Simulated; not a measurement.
Question: Excited configurations of Am II: one electron is placed in a higher orbital outside [Rn] 5f7. The ground configuration is [Rn] 5f7 7s1. Method: scalar-relativistic Kohn-Sham, r2SCAN, spin-polarised, spherical densities, finite nucleus; open shells are filled with parallel spins first (spin-orbit coupling, left out, can overturn this in heavy ions); meta-GGA in the generalised Kohn-Sham scheme; Fermi nuclear charge, rms radius 5.9048 fm; computed with a radial shooting solver on a logarithmic mesh with Libxc functionals. Excitation = E - E(ground); binding = E(ion) - E, where the ion is the core of charge +2; n* = 2/sqrt(2 binding) in atomic units, and the quantum defect is n - n*.

outer orbital  excitation (eV)  binding (eV)     n*  quantum defect  eigenvalue (eV)  <r> (bohr)
6d                       2.262         9.669  2.372           3.628           -6.332       3.057
7p                       4.056         7.875  2.629           4.371           -6.143       4.998
7d                       7.419         4.512  3.473           3.527           -3.407       7.889
7f                       9.654         2.277  4.889           2.111           -1.736       15.34

Estimate the row for 6f.

Answer: excitation (eV) 8.509; binding (eV) 3.422; n* 3.988; quantum defect 2.012; eigenvalue (eV) -2.439; <r> (bohr) 8.907. The Delta-SCF ionisation energy is 11.931 eV (NIST Atomic Spectra Database: 11.7 eV, semi-empirical). Self-interaction in the functional shifts the binding energies and quantum defects, so they are the method's values and not measured ones. Open shells are spherical and high-spin; term and fine-structure splittings are not resolved. Spin-orbit splitting is averaged out at the scalar-relativistic level.

Run times: 7 timed runs behind this needed 0.27 to 0.56 s of wall time each (median 0.31 s), on one thread (processor not recorded).
